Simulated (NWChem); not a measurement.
```csv
,SMILES,formula,geometry optimised at
A,S[SiH](F)F,SiH2SF2,B3LYP/6-31G* (spherical d)
B,[OH][Zr](=[NH])[Cl],ZrNH2OCl,PBE0/def2-SVP
C,O=[CH][GeH2][Cl],CH3ClGeO,PBE0/def2-SVP
D,C[O][InH][OH],CH5InO2,PBE-D3(BJ)/def2-SVP
```

Problem. Rank by dipole moment, lowest first, as NWChem gives it at PBE/def2-SVP; def2 core potentials past Kr. Flexible species stand in one conformer each, which need not be the lowest.

Solution. C (0.28 D), A (1.85 D), D (2.30 D), B (3.56 D)
